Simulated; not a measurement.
cyclo-(Cl2GeNMe)2 (C₂H₆Cl₄Ge₂N₂), relaxed as a singlet with RKS PBE-D4/def2-SVP, starting from the GFN2-xTB geometry. Force threshold 0.03 eV/Å.

Start:

Cartesian coordinates in Å:
```
Ge 0.096 -0.955 -0.954
Cl -0.990 -2.759 -0.794
Cl 1.230 -0.964 -2.714
N 1.058 -0.442 0.540
C 2.036 -1.141 1.348
Ge -0.034 1.006 0.903
Cl 0.978 2.839 0.893
Cl -1.238 0.864 2.631
N -0.860 0.607 -0.703
C -2.064 1.120 -1.324
H 1.569 -1.807 2.081
H 2.680 -1.735 0.697
H 2.651 -0.413 1.879
H -2.093 2.205 -1.212
H -2.048 0.878 -2.389
H -2.972 0.697 -0.882
```

```json
{"step": "1", "energy (eV)": "-168207.3930", "largest force component (eV/Å)": "1.678", "SCF passes": "20"}
{"step": "2", "energy (eV)": "-168207.5997", "largest force component (eV/Å)": "0.276", "SCF passes": "20"}
{"step": "3", "energy (eV)": "-168207.6053", "largest force component (eV/Å)": "0.086", "SCF passes": "22"}
{"step": "4", "energy (eV)": "-168207.6062", "largest force component (eV/Å)": "0.032", "SCF passes": "23"}
{"step": "5", "energy (eV)": "-168207.6065", "largest force component (eV/Å)": "0.010", "SCF passes": "23"}
{"step": "6", "energy (eV)": "-168207.6066", "largest force component (eV/Å)": "0.013", "SCF passes": "23"}
{"step": "7", "energy (eV)": "-168207.6067", "largest force component (eV/Å)": "0.007", "SCF passes": "23"}
{"step": "8", "energy (eV)": "-168207.6067", "largest force component (eV/Å)": "0.005", "SCF passes": "23"}
{"step": "9", "energy (eV)": "-168207.6067", "largest force component (eV/Å)": "0.004", "SCF passes": "14"}
{"step": "10", "energy (eV)": "-168207.6068", "largest force component (eV/Å)": "0.006", "SCF passes": "23"}
{"step": "11", "energy (eV)": "-168207.6069", "largest force component (eV/Å)": "0.015", "SCF passes": "21"}
{"step": "12", "energy (eV)": "-168207.6070", "largest force component (eV/Å)": "0.028", "SCF passes": "21"}
{"step": "13", "energy (eV)": "-168207.6072", "largest force component (eV/Å)": "0.042", "SCF passes": "21"}
{"step": "14 (rejected)", "energy (eV)": "-168207.6056", "largest force component (eV/Å)": "0.213", "SCF passes": "20"}
{"step": "15", "energy (eV)": "-168207.6085", "largest force component (eV/Å)": "0.041", "SCF passes": "21"}
{"step": "16", "energy (eV)": "-168207.6127", "largest force component (eV/Å)": "0.088", "SCF passes": "21"}
{"step": "17", "energy (eV)": "-168207.6160", "largest force component (eV/Å)": "0.189", "SCF passes": "21"}
{"step": "18", "energy (eV)": "-168207.6210", "largest force component (eV/Å)": "0.104", "SCF passes": "22"}
{"step": "19", "energy (eV)": "-168207.6256", "largest force component (eV/Å)": "0.090", "SCF passes": "21"}
{"step": "20", "energy (eV)": "-168207.6282", "largest force component (eV/Å)": "0.097", "SCF passes": "21"}
{"step": "21", "energy (eV)": "-168207.6291", "largest force component (eV/Å)": "0.053", "SCF passes": "22"}
{"step": "22", "energy (eV)": "-168207.6299", "largest force component (eV/Å)": "0.011", "SCF passes": "23"}
```

Force components are those of the run's own axes.

End:

```xyz
16

Ge    0.060   -0.976   -0.909
Cl   -0.664   -3.001   -0.645
Cl    0.858   -0.880   -2.919
N     1.130   -0.386    0.485
C     1.998   -1.156    1.361
Ge   -0.058    0.971    0.914
Cl    0.625    3.017    0.729
Cl   -0.893    0.794    2.906
N    -1.082    0.422   -0.520
C    -2.001    1.160   -1.368
H     1.451   -1.856    2.032
H     2.718   -1.749    0.760
H     2.600   -0.474    1.996
H    -1.889    2.254   -1.210
H    -1.791    0.967   -2.441
H    -3.062    0.891   -1.171
```

By distances, no bond broke or formed. The bond that changes most is Ge1–Cl3, from 2.09 to 2.16 Å (atoms count from 1).

The force fell under the threshold at step 5, but the optimiser went on and released 0.023 eV more. No frequencies were taken in this run, so the end may be a saddle point.

Hardware: 2 threads of AMD EPYC 7R13 on a shared host and a share (18 GiB) of an NVIDIA H100 80GB HBM3. Wall time 43 s, peak host memory 0.89 GiB.
